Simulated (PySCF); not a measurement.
Molecule: SMILES C#C[Si@H](Cl)N=C, C3H4ClNSi.

Numbering as in the mapped SMILES `[CH:1]#[C:2][Si@H:3]([Cl:4])[N:5]=[CH2:6]` (H(Xn): hydrogen on atom n). Ha(C6) is cis to Si3; Hb(C6) is trans to Si3.

Spin–spin couplings on one PBE0-D3(BJ)/def2-SVP geometry, PySCF 2.14.0 with density-fitted response routines, gas phase, non-relativistic, equivalent pairs averaged (spin–dipole term only in couplings to heteroatoms); isotopes $^{29}$Si, $^{1}$H, $^{13}$C, $^{15}$N; basis pcJ-1.

Problem. How do the couplings (Hz) change with the functional? Times are CPU seconds on shared hosts with different chips, so compare them loosely.

Solution. 
```
functional  functions  $^{1}J$(Si3,H(Si3))  $^{1}J$(C1,H(C1))  $^{1}J$(C6,Hb(C6))  $^{1}J$(C1,C2)  $^{1}J$(C6,Ha(C6))  $^{1}J$(C2,Si3)  $^{1}J$(Si3,N5)  core-s
       LDA        210               -262.9              209.8               145.1           136.0               131.8            -78.0            -18.4      18
       PBE        210               -285.9              242.5               170.6           144.8               154.9            -86.7            -15.7      25
       KT2        210               -328.4              264.9               184.9           129.4               165.0            -80.0            -18.4      28
     B3LYP        210               -315.9              263.7               186.7           157.4               170.8           -101.8             -9.5      35
      PBE0        210               -295.6              249.9               176.7           152.4               161.2            -99.3             -8.2      31
     B97-2        210               -301.5              240.3               170.9           152.5               156.4           -111.6             -4.6      30
 BHandHLYP        210               -331.1              282.0               200.6           174.1               184.7           -118.2              0.3      60
 CAM-B3LYP        210               -312.7              260.2               184.5           157.5               168.8           -103.5             -6.3      92
``` Left out for a near triplet instability: HF/pcJ-1.

Hardware for the timed runs behind this: one thread of Intel Xeon Platinum 8259CL (where recorded). Some machines were shared with other jobs.
